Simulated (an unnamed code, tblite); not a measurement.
Cost and result up the ladder for N-butyl-N-methylpyrrolidinium cyclic bis(sulfonyl)imide, `CCCC[N+]1(C)CCCC1.O=S1(=O)[N-]S(=O)(=O)C(F)(F)C(F)(F)C1(F)F` (46 atoms). Charge 0, multiplicity 1. Geometry: PBE-D4/def2-SVP.

```xyz
46

C     3.873   -1.712    0.310
C     2.809   -0.882    1.027
C     1.393   -1.434    0.800
C     0.342   -0.447    1.284
N    -1.084   -0.996    1.361
C    -1.440   -1.775    0.126
C    -2.067    0.181    1.558
C    -2.901   -0.181    2.782
C    -1.914   -0.977    3.644
C    -1.246   -1.869    2.607
H     3.847   -2.778    0.621
H     4.891   -1.326    0.520
H     3.712   -1.667   -0.786
H     3.015   -0.833    2.120
H     2.844    0.159    0.643
H     1.294   -2.420    1.309
H     1.256   -1.612   -0.287
H     0.305    0.431    0.612
H     0.566   -0.078    2.306
H    -1.203   -1.165   -0.768
H    -2.520   -2.006    0.166
H    -0.854   -2.711    0.113
H    -1.457    1.088    1.716
H    -2.625    0.337    0.615
H    -3.769   -0.814    2.504
H    -3.298    0.724    3.280
H    -1.174   -0.302    4.123
H    -2.393   -1.571    4.447
H    -1.909   -2.712    2.332
H    -0.259   -2.279    2.887
O    -2.629    1.022   -1.546
S    -1.255    1.586   -1.548
O    -0.834    2.424   -0.395
N    -0.248    0.359   -1.949
S     1.355    0.692   -2.139
O     2.010   -0.558   -2.578
O     1.964    1.505   -1.057
C     1.301    1.848   -3.644
F     2.545    2.317   -3.875
F     0.888    1.134   -4.712
C     0.344    3.062   -3.438
F     0.846    3.855   -2.467
F     0.316    3.767   -4.605
C    -1.131    2.705   -3.075
F    -1.806    3.848   -2.834
F    -1.702    2.058   -4.110
```

The unnamed code on 2 threads of AMD EPYC 7R13 on a shared host and a share (18 GiB) of an NVIDIA H100 80GB HBM3; xTB runs through tblite. Times are rough, summed over both states, and most runs start from the orbitals of an earlier one. PBE0-D4/def2-TZVP serves as the yardstick here, not as an exact answer. The other state is a triplet.

The xTB rows come from tblite. Single mean-field runs in def2-TZVP are fitted with def2-universal-jkfit. HOMO above LUMO, or a gap near zero within one spin, warns that the state may not be the lowest or that an electron is smeared out.

xTB has no spin-polarisation term.

| level | functions | wall time |
| --- | --- | --- |
| GFN2-xTB | 134 | – |
| GFN1-xTB | 154 | – |
| PBE-D4/def2-TZVP | 938 | 24 s |
| PBE0-D4/def2-TZVP (with forces) | 938 | 31 s |

Q: Estimate what each level gives for the vertical triplet (eV).

A: 
| level | vertical triplet (eV) | difference from PBE0-D4/def2-TZVP (eV) | remarks |
| --- | --- | --- | --- |
| GFN2-xTB | 5.92 | -0.45 | – |
| GFN1-xTB | 5.11 | -1.26 | – |
| PBE-D4/def2-TZVP | 5.61 | -0.77 | gap within one spin near zero (triplet) |
| PBE0-D4/def2-TZVP (with forces) | 6.37 | 0.00 | – |
